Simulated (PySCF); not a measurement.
These compounds are isomers of formula C₁₀H₇OP.

A. SMILES O=Cc1pccc2ccccc12
B. SMILES O=Cc1ccpc2ccccc12
C. SMILES O=Cc1cpc2ccccc2c1

Spectrum 1. $^{1}$H NMR (400 MHz, computed): δ 10.86 (m, 1H), 10.76 (m, 1H), 9.24 (m, 1H), 8.73 (m, 1H), 8.31 (d, 1H), 8.25 (m, 1H), 8.08 (m, 1H). $^{13}$C{$^{1}$H} NMR (computed): δ 200.2 (CH), 175.8 (C), 152.8 (CH), 145.1 (CH), 139.8 (C), 137.9 (C), 137.3 (CH), 136.7 (CH), 134.5 (CH), 132.3 (CH).

Spectrum 2. $^{1}$H NMR (400 MHz, computed): δ 10.39 (m, 1H), 9.88 (m, 1H), 9.22 (m, 1H), 8.85 (m, 1H), 8.66 (m, 1H), 8.18 (m, 1H), 8.05 (m, 1H). $^{13}$C{$^{1}$H} NMR (computed): δ 197.7 (CH), 172.4 (CH), 163.7 (C), 141.4 (CH), 140.8 (CH), 139.8 (CH), 138.4 (C), 138.1 (C), 135.2 (CH), 132.6 (CH).

Spectrum 3. $^{1}$H NMR (400 MHz, computed): δ 11.02 (m, 1H), 10.66 (s, 1H), 9.83 (m, 1H), 8.83 (m, 1H), 8.38 (m, 1H), 8.31 (m, 1H), 8.03 (m, 1H). $^{13}$C{$^{1}$H} NMR (computed): δ 200.2 (CH), 167.7 (CH), 162.1 (C), 147.0 (CH), 140.3 (CH), 138.8 (CH), 135.8 (CH), 135.0 (C), 133.5 (C), 130.7 (CH).

- geometry from GFN2-xTB
- σ from GIAO-PBE0/pcSseg-1
- run in PySCF 2.14
- relativity neglected, one averaged value for each set of equivalent atoms, one conformer, isolated molecule

δ = σ(ref) − σ, references computed at the same level: $^{1}$H, $^{13}$C vs TMS. Splittings of carbon signals by F and P are missing where no couplings were computed. Where no couplings were computed, multiplicities follow the n + 1 count of equivalent neighbours, and m marks all less simple cases (inequivalent or close neighbours, rings, F or P nearby). Shifts are as computed. Against solution values, carbons near 30 ppm lie about +3 ppm off and those near 130 ppm about +5 ppm. Of 1211 compounds with measured shifts, 218 miss one by over three times the rms of a fit or turn the order of signals round; such compounds aren't used in these exercises.

Problem. Match each spectrum to its structure.

Solution. 1–A, 2–C, 3–B.

- Spectrum 1 (A): 10 $^{13}$C signals; δC 200.2 is an aldehyde carbonyl carbon; δC 137.3 is an aromatic CH.
- Spectrum 2 (C): 10 $^{13}$C signals; δC 197.7 is an aldehyde carbonyl carbon; δC 139.8 is an aromatic CH.
- Spectrum 3 (B): 10 $^{13}$C signals; δC 200.2 is an aldehyde carbonyl carbon; δC 138.8 is an aromatic CH.

Time and hardware: 3 timed runs behind this (PBE0/pcSseg-1 NMR shielding; inputs of 19 atoms) took 70 to 77 s of wall time each, on one thread of Arm Neoverse V1 or Arm Neoverse V2 (where recorded). Some hosts were shared, so the times are rough.
